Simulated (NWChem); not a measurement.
System: CH6ClGaO; SMILES of its parts CO.[Cl][GaH2]

NWChem input:

```
start job
memory heap 200 mb stack 900 mb global 1100 mb
geometry units angstroms noautoz
  Ga     0.815931    -0.272161     0.057444
  H      1.385901     0.041628     1.486286
  H      1.653406    -0.560933    -1.234276
  Cl    -1.178012    -1.195977     0.114658
  C     -0.968712     2.291343     0.169887
  O      0.116919     1.653776    -0.495282
  H     -0.645344     2.749396     1.117929
  H     -1.704104     1.503833     0.376427
  H     -1.420200     3.050688    -0.485416
  H      0.797713     2.289977    -0.744078
end
basis spherical
  * library pcseg-2
end
dft
  xc pbe0
  iterations 150
  semidirect filesize 400000000
  mulliken
end
task dft energy
```

All runs use the structure optimised with PBE0/def2-SVP.

Question: What results follow from this input? (PBE0/pcseg-2.) Quantities: basis functions; energy (Ha); highest occupied level (eV); orbital gap (eV); dipole (D).

Answer: 
| Property | Result |
|---|---|
| number of basis functions | 221 |
| energy (Ha) | -2501.61 |
| highest occupied level (eV) | -7.68 |
| orbital gap (eV) | 7.07 |
| dipole (D) | 5.43 |
